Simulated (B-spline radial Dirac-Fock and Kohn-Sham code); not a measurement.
# What relativity does to the binding energies of Es⁶⁺

System: Es⁶⁺, [Rn] 5f7.

Both columns are ΔSCF binding energies of the configuration average from a B-spline atomic structure program: non-relativistic Hartree-Fock with a point nucleus, and Dirac-Fock with a finite nucleus and the Coulomb interaction alone, averaged over the two j levels with weights 2j+1.

```tsv
shell	Hartree-Fock (eV)	Dirac-Fock (eV)	shift (eV)	shift (%)
1s	117729.3	139446.4	+21717.07	+18.45
2s	20950.1	27030.1	+6079.98	+29.02
2p	20295.4	22405.9	+2110.47	+10.40
3s	5537.0	7119.7	+1582.68	+28.58
3p	5212.6	5822.7	+610.07	+11.70
3d	4612.8	4579.8	-32.96	-0.71
4s	1553.4	1996.8	+443.42	+28.54
4p	1398.6	1562.7	+164.19	+11.74
4d	1110.7	1096.8	-13.82	-1.24
4f	707.9	654.4	-53.44	-7.55
5s	425.2	539.5	+114.38	+26.90
5p	359.7	396.4	+36.69	+10.20
5d	242.1	233.8	-8.30	-3.43
5f	105.7	93.36	-12.31	-11.65
6s	123.0	147.9	+24.93	+20.28
6p	99.37	105.8	+6.38	+6.42
```

Relativity binds 1s, 2s, 2p, 3s, 3p, 4s, 4p, 5s, 5p, 6s, 6p more strongly, among those listed most of all 2s in relative terms, and 3d, 4d, 4f, 5d, 5f more weakly, because the contracted s and p shells screen the nucleus better.

Values without a named source are computed, but for edge energies of neutral atoms, which are taken from tables.
